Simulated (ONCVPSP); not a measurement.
LDA (Perdew-Wang 92) ONCV dataset for Fm, scalar-relativistic all-electron reference.

fermium (Fm), optimised norm-conserving Vanderbilt (ONCV), made with ONCVPSP 4.0.1 (LDA (Perdew-Wang 92), scalar-relativistic). Core [Xe] 4f14 5d10, reference 5f12 6s2 6p6 7s1 (charge +1). Waves: 6s+7s: rc 2.25 bohr, ncon 4, nbas 8, qcut 6.2 1/bohr, 2 projectors; 6p: rc 1.90 bohr, ncon 4, nbas 8, qcut 6.1 1/bohr, 2 projectors, debl 2.2 Ha; d scattering state at 0.08 Ha: rc 2.05 bohr, ncon 4, nbas 7, qcut 4.6 1/bohr, 1 projector; 5f: rc 1.10 bohr, ncon 4, nbas 8, qcut 16.5 1/bohr, 2 projectors, debl 0.8 Ha. Local part: polynomial inside 1.10 bohr (lpopt 5, dvloc0 4 Ha). Core correction: polynomial model core, fcfact 0.55.

In the d channel the program set the typed energies aside and used 0.050 Ha.

(1) Estimate the cutoffs (Ha) at which the residual kinetic energy of the hardest occupied pseudo-wave falls to 1 and 0.1 mHa per electron.

(2) What does a ghost test show?

(3) Which valence shell sets the plane-wave cutoff?

(4) Tests: 5f12 6s2 6p6 7s2; 5f12 6s2 6p6 7s0; 5f11 6s2 6p6 7s0; 5f12 6s2 6p6 6d1 7s0. Which has the largest error in its energy relative to the reference configuration, and how large is it?

Answers

(1) 92 Ha and 107 Ha.

(2) Ghosts flagged at negative energy: s at -109.7 eV; GHOST(+) flagged for d at 49.6 eV, p at 75.1 eV. A true bound ghost makes a file unfit for plane-wave use.

(3) 5f: 92 Ha for 1 mHa per electron, against 15 Ha for 6p.

(4) 5f11 6s2 6p6 7s0, with +14 meV (all-electron minus pseudo) on +40.32 eV.

The ONCVPSP run behind this took 7.3 s of wall time on one thread (processor not recorded).
